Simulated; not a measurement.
Xe3+, configuration [Kr] 4d10 5s2 5p3. Method: Dirac Kohn-Sham, PBEsol, spin-unpolarised, spherical densities, point nucleus; open shells are shared between the two j in proportion to 2j + 1; computed with a radial shooting solver on a logarithmic mesh with Libxc functionals.

X-ray form factor f0, the Fourier transform of the density (f0(0) = 51):

| sin(theta)/lambda (1/angstrom) | f0 (electrons) |
|---|---|
| 0.05 | 50.345 |
| 0.1 | 48.539 |
| 0.15 | 45.970 |
| 0.2 | 43.075 |
| 0.25 | 40.184 |
| 0.3 | 37.470 |
| 0.4 | 32.722 |
| 0.5 | 28.754 |
| 0.6 | 25.440 |
| 0.8 | 20.624 |
| 1 | 17.594 |
| 1.25 | 14.875 |
| 1.5 | 12.479 |
| 2 | 8.559 |

Run time: the run behind this took 0.14 s (wall time) on one thread (processor not recorded).
